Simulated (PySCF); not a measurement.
**C3H9F3GaN: core ionisation energies**

Compound: Ga(NMe3)F3, C3H9F3GaN.
Z-matrix (Å and degrees, PBE0-D3(BJ)/def2-SVP geometry), rows numbered from 1:
```
Ga
N   1  2.0386
C   2  1.4702  1  107.54
C   2  1.4706  1  107.06  3   119.82
C   2  1.4703  1  107.73  3  -120.28
H   3  1.1029  2  110.69  1   179.25
H   3  1.0980  2  108.88  1    58.20
H   3  1.0983  2  108.92  1   -60.01
H   4  1.0982  2  108.88  1   -59.47
H   4  1.0980  2  108.86  1    58.73
H   4  1.1029  2  110.69  1   179.74
H   5  1.0982  2  108.86  1   -59.33
H   5  1.0980  2  108.92  1    58.94
H   5  1.1029  2  110.64  1   179.93
F   1  1.7601  2  101.02  3    62.34
F   1  1.7610  2  100.68  3   -57.62
F   1  1.7610  2  100.54  3  -177.72
```

The calculation used delta-SCF UKS SCAN, pcX-2 on the ionised atom, pcseg-1 elsewhere, spin-free X2C (PySCF 2.14.0). These are vertical core ionisation energies against the vacuum level, from separate self-consistent calculations with and without the core hole.

Task: List the computed XPS lines with their assignment.

Result: 
| atom(s) | environment | level | binding energy (eV) | count |
| --- | --- | --- | --- | --- |
| N2 | nitrogen bonded to 3 C and Ga | N 1s | 407.18 | 1 |
| C3/C4/C5 | carbon bonded to N and 3 H | C 1s | 292.58 | 3 |
| F15/F16/F17 | fluorine bonded to Ga | F 1s | 690.75 | 3 |

Task: Which effective nuclear charge Zeff reproduces each element's mean 1s value in the hydrogen-like formula E = 13.606 eV × Zeff²?

Result: C (Z = 6): mean 292.6 eV, Zeff = 4.64, Z − Zeff = 1.36; N (Z = 7): mean 407.2 eV, Zeff = 5.47, Z − Zeff = 1.53; F (Z = 9): mean 690.8 eV, Zeff = 7.13, Z − Zeff = 1.87. Means run over the listed sites, weighted by atom count.

Task: Which photon wavelength matches the C 1s of C3/C4/C5 threshold?

Result: λ = hc/E = 12398.42 eV Å / 292.58 eV = 42.376 Å.

The first atom of each set that the bonding makes equivalent was ionised and stands for the set. No level of gallium is listed. Isolated species at its PBE0-D3(BJ)/def2-SVP geometry, gas phase.

Time and hardware: the PySCF run behind this (17 atoms in its input) took 23 s on one thread of AMD EPYC 9R45, with a peak memory of 0.89 GiB. The host was shared, so the time is rough.
